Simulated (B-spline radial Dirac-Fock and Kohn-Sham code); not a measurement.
## Scattering functions of At³³⁺

System: the At³³⁺ ion, configuration [Kr] 4d10 4f6.

Method: configuration-average Dirac-Fock orbitals. Computed with a B-spline atomic structure program. f₀ is the Fourier transform of the spherical electron density, S the Waller-Hartree incoherent function, and s = sin θ/λ. The electron scattering factor follows from the Mott-Bethe formula f_e = 0.023934 Å⁻¹·(Z − f₀)/s².

| s (Å⁻¹) | f₀ | S | f_e (Å) |
| --- | --- | --- | --- |
| 0 | 52.000 | 0.000 | – |
| 0.05 | 51.922 | 0.059 | 316.678 |
| 0.1 | 51.688 | 0.233 | 79.729 |
| 0.15 | 51.302 | 0.520 | 35.846 |
| 0.2 | 50.769 | 0.913 | 20.482 |
| 0.25 | 50.096 | 1.407 | 13.366 |
| 0.3 | 49.291 | 1.990 | 9.496 |
| 0.35 | 48.367 | 2.654 | 7.157 |
| 0.4 | 47.333 | 3.387 | 5.635 |
| 0.45 | 46.203 | 4.178 | 4.586 |
| 0.5 | 44.990 | 5.016 | 3.830 |
| 0.6 | 42.373 | 6.787 | 2.834 |
| 0.7 | 39.594 | 8.621 | 2.218 |
| 0.8 | 36.760 | 10.456 | 1.804 |
| 0.9 | 33.966 | 12.249 | 1.508 |
| 1 | 31.292 | 13.972 | 1.285 |
| 1.1 | 28.797 | 15.615 | 1.112 |
| 1.2 | 26.522 | 17.176 | 0.972 |
| 1.4 | 22.696 | 20.070 | 0.761 |
| 1.6 | 19.808 | 22.701 | 0.609 |
| 1.8 | 17.694 | 25.104 | 0.497 |
| 2 | 16.133 | 27.287 | 0.412 |
| 2.5 | 13.415 | 31.811 | 0.274 |
| 3 | 11.180 | 35.170 | 0.196 |
| 3.5 | 9.151 | 37.710 | 0.148 |
| 4 | 7.509 | 39.717 | 0.116 |
| 5 | 5.543 | 42.735 | 0.076 |
| 6 | 4.629 | 44.890 | 0.053 |

f₀ starts at the number of electrons, 52, and has fallen to half at s ≈ 1.23 Å⁻¹. The sum of ⟨r²⟩ over the electrons is 4.254 bohr². For an ion f_e diverges as s goes to zero, because of the net charge.
